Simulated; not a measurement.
Consider the cleavage of the Si–B bond: `CB([SiH3])CF` + `[OH][Al]([Cl])[Br]` → `[SiH3][O][Al]([Cl])[Br]` + `CBCF`.

Isolated molecules relaxed with PBE0-D4/def2-TZVP; ΔE leaves out vibrations. CCSD(T)/CBS is the MP2 limit (def2-TZVPP, def2-QZVPP) plus CCSD(T) − MP2 in def2-TZVPP, frozen cores. Functionals use def2-TZVPP. For Br outer-core shells are correlated without core-valence functions, which leaves a few kJ/mol of doubt a bond. Scalar relativity is left out up to krypton. One conformer a species, not always the lowest.

| level | ΔE (kJ/mol) | difference from CCSD(T)/CBS |
| --- | --- | --- |
| PBE-D4 | -95.6 | 26.5 |
| ωB97X-V | -119.8 | 2.3 |
| PBE | -97.8 | 24.3 |
| PBE0 | -108.6 | 13.5 |
| MP2/def2-TZVPP | -128.7 | -6.6 |
| SCS-MP2/def2-TZVPP | -134.4 | -12.3 |
| SCS-MP2/def2-QZVPP | -135.2 | -13.1 |
| HF/CBS(def2) | -159.7 | -37.6 |
| MP2/CBS(def2) | -128.8 | -6.7 |
| CCSD/CBS(def2) | -126.9 | -4.8 |
| CCSD(T)/CBS | -122.1 | 0 |

Largest T1 diagnostic among the species: 0.012.

The D4 term adds +3.5 kJ/mol with B3LYP and +1.8 kJ/mol with PBE0; it sums over pairs of atoms, weighted by their polarisabilities, and B3LYP, whose exchange is more repulsive, gets the larger term. In def2-TZVPP, CCSD(T) changes the Hartree–Fock value by +34.5 kJ/mol (the triples alone add +4.9 kJ/mol) and MP2 changes it by +27.8 kJ/mol. From PBE to PBE0 (25 % exact exchange), in def2-TZVPP and without D4, ΔE moves by −10.8 kJ/mol.

B3LYP here is the variant with VWN-RPA as its local correlation; programs differ in this.

CCSD(T)/CBS has its own doubt, a few kJ/mol and more with outer-core shells, so smaller differences from it don't rank the levels.

Wall times of runs on species here (5 to 13 atoms): PBE-D4/def2-TZVPP single point (4 runs), 1 to 4.4 s each; wB97X-V/def2-TZVPP single point (4 runs), 3.1 to 15 s each; PBE0-D4/def2-TZVP relaxation (4 runs), 14 to 52 s each; PBE0-D4/def2-TZVP vibrational analysis (3 runs), 59 s to 2.7 min each. They ran on 2 to 4 threads of various AMD EPYC, Arm Neoverse and Intel Xeon processors (where recorded). Some hosts were shared, so the times are rough. The program was a development build.
